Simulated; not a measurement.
Reactions of CH$_{7}$FOSi$_{2}$, SMILES `CO[SiH](F)[SiH3]`.

Gas-phase electronic energies from the program, PBE0-D4/def2-TZVP geometries. CCSD(T)/CBS is the MP2 limit (def2-TZVPP, def2-QZVPP) plus CCSD(T) − MP2 in def2-TZVPP, frozen cores. This one scheme is used for every species. Double bonds are as drawn, so ΔE can hold a change between cis and trans. For Ge, Se outer-core shells are correlated without core-valence functions, which leaves a few kJ/mol of doubt a bond. Scalar relativity is left out up to krypton. One conformer a species, not always the lowest.

Question: Order these by ΔE at CCSD(T)/CBS, lowest first. (Best estimate.)
A. `CO[SiH](F)[SiH3]` + `C/C=C/S` → `[SiH3]/C=C\S` + `CO[SiH](C)F`
B. `CO[SiH](F)[SiH3]` + `O[SiH2]F` → `CO[SiH](F)O[SiH2]F` + SiH₄
C. `CO[SiH](F)[SiH3]` + `C[SiH2]B(F)S` → `FB(S)[SiH2][SiH3]` + `CO[SiH](C)F`
D. `CO[SiH](F)[SiH3]` + `N[SiH3]` → `N[SiH2][SiH](F)[SiH3]` + CH₃OH
E. `CO[SiH](F)[SiH3]` + `CCB(O)O` → `CCB(O)O[SiH3]` + `CO[SiH2]F`
F. `CO[SiH](F)[SiH3]` + `[SiH3]O[SiH2][SiH3]` → `F[SiH]([SiH3])[SiH3]` + `CO[SiH2]O[SiH3]`
G. `CO[SiH](F)[SiH3]` + `C[SeH]` → `CO[SiH](F)[Se]C` + SiH₄
H. `CO[SiH](F)[SiH3]` + `[OH][GeH3]` → `[SiH3][O][GeH3]` + `CO[SiH2]F`

Answer: B (-148.6 kJ/mol), H (-111.4 kJ/mol), E (-97.4 kJ/mol), G (-76.3 kJ/mol), A (-56.6 kJ/mol), C (-31.6 kJ/mol), F (-6.2 kJ/mol), D (+119.7 kJ/mol).

Largest T1 diagnostic: 0.015, for `FB(S)[SiH2][SiH3]`.

Wall times of runs on species here (5 to 15 atoms): PBE0-D4/def2-TZVPP single point (22 runs), 0.4 to 22 s each on 2 to 4 threads, plus one NVIDIA H100 GPU for 3 of the runs; PBE0-D4/def2-TZVP vibrational analysis (18 runs), 9 s to 4.5 min each on 2 to 4 threads. They ran on various AMD EPYC, Arm Neoverse and Intel Xeon processors (where recorded). Some hosts and some GPUs were shared with other jobs. The program was a development build.
